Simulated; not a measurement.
# Molecular dynamics of C₂H₇Al₂Cl

Input:

```yaml
crystal:
  periodic: [false, false, false]
  atoms:
    - { symbol: C, position_ang: [-1.67385, 0.234388, 0.870792] }
    - { symbol: Al, position_ang: [0.084823, 0.060806, 0.113865] }
    - { symbol: Al, position_ang: [1.811478, 1.659696, 0.011051] }
    - { symbol: C, position_ang: [0.387457, -1.718351, -0.580229] }
    - { symbol: Cl, position_ang: [-0.269468, -0.843189, -2.177011] }
    - { symbol: H, position_ang: [-2.122097, 1.218884, 0.67828] }
    - { symbol: H, position_ang: [-1.649452, 0.115636, 1.964288] }
    - { symbol: H, position_ang: [-2.375878, -0.518829, 0.488361] }
    - { symbol: H, position_ang: [1.663549, 3.052478, 0.570508] }
    - { symbol: H, position_ang: [3.153214, 1.354328, -0.606585] }
    - { symbol: H, position_ang: [1.376834, -2.110435, -0.874938] }
    - { symbol: H, position_ang: [-0.30961, -2.560513, -0.424282] }
magnetization:
  spin_polarized: true
basis:
  gaussian: { orbitals: STO-3G }
hamiltonian:
  xc: b3lyp
  dispersion: d4
md:
  timestep: 0.5
  n_steps: 158
  ensemble: nvt_langevin
  temperature: 300.0
  initial_velocities: maxwell_boltzmann
  seed: 733178
  friction: 0.001
```

Command:

```bash
$ dft run input.yaml --threads 1 --pin off --max-ram 2048MiB --backend cpu --events-out ev --progress --plain --runs-dir out
```

It starts from a relaxed structure.

Output, in part (step lines, the closing report, with atoms numbered from 0):

```
md step     0: t =     0.00 fs  T =   275.0 K  F+E_penalty+E_count = -27584.94117629 eV  E_kin = 0.426558 eV  (22 SCF iters)
[... lines left out ...]
Total energy: -27584.67603929 eV, -1013.7181468791 hartree
Atom 0 at    -1.646151     0.173060     1.082749 Å, force    -0.296725    -0.259832    -0.912432 eV/Å
Atom 1 at     0.077993     0.091092     0.128574 Å, force    -0.765197    -1.503985     0.343727 eV/Å
Atom 2 at     1.819662     1.594135    -0.191573 Å, force    -1.610489     1.276738     0.726013 eV/Å
Atom 3 at     0.322418    -1.734839    -0.584678 Å, force     0.227262     0.843179     0.137782 eV/Å
Atom 4 at    -0.387100    -0.783393    -2.151455 Å, force     0.062301    -0.349342     0.330074 eV/Å
Atom 5 at    -1.924597     1.223906     1.332246 Å, force     0.052419    -0.776531     0.275922 eV/Å
Atom 6 at    -1.772560    -0.508035     1.953997 Å, force     0.593485     0.780386     0.003221 eV/Å
Atom 7 at    -2.452257    -0.213705     0.413954 Å, force     0.455184     0.504526    -0.012819 eV/Å
Atom 8 at     1.427998     3.034381     0.149567 Å, force     0.416878    -0.302390    -0.203889 eV/Å
Atom 9 at     3.174879     1.343433    -0.629894 Å, force     1.339646    -0.322898    -0.446053 eV/Å
Atom 10 at     1.284243    -2.171055    -0.925435 Å, force    -0.125526     0.210119    -0.082826 eV/Å
Atom 11 at    -0.374401    -2.559606    -0.379175 Å, force    -0.349238    -0.099970    -0.158718 eV/Å
Dipole moment:     0.292668    -0.090885     0.287739 e Å
```

The steps, from the saved trajectory:

```
time (fs)  T (K)  potential energy less start (eV)
        0    275                             0.000
      2.5    193                             0.120
        5    147                             0.192
      7.5    125                             0.229
       10     91                             0.270
     12.5    102                             0.267
       15    109                             0.258
     17.5    149                             0.201
       20    203                             0.117
     22.5    153                             0.196
       25    162                             0.182
     27.5    167                             0.166
       30    136                             0.227
     32.5    127                             0.243
       35    145                             0.222
     37.5    155                             0.203
       40    210                             0.134
     42.5    153                             0.214
       45    157                             0.207
     47.5    157                             0.213
       50     99                             0.310
     52.5    109                             0.292
       55    145                             0.243
     57.5    145                             0.237
       60    190                             0.173
     62.5    186                             0.170
       65    212                             0.137
     67.5    218                             0.131
       70    135                             0.255
     72.5    141                             0.246
       75    167                             0.206
     77.5    121                             0.278
```

The run went to its last step. The mean temperature of the second half is 47 % below the set value. A run of 0.079 ps of so small a system gives no equilibrium averages. Limits of this set-up: minimal basis.

The same pairs are bonded in the first frame and the last. Pairs count as bonded within 1.25 times the sum of covalent radii (0.12 Å more for H–H).

Last frame:

```xyz
12
Properties=species:S:1:pos:R:3
C -1.646 0.173 1.083
Al 0.078 0.091 0.129
Al 1.820 1.594 -0.192
C 0.322 -1.735 -0.585
Cl -0.387 -0.783 -2.151
H -1.925 1.224 1.332
H -1.773 -0.508 1.954
H -2.452 -0.214 0.414
H 1.428 3.034 0.150
H 3.175 1.343 -0.630
H 1.284 -2.171 -0.925
H -0.374 -2.560 -0.379
```

Run time: 10 min on 1 thread of Arm Neoverse V2, with other jobs on the host, peak memory 0.16 GiB.
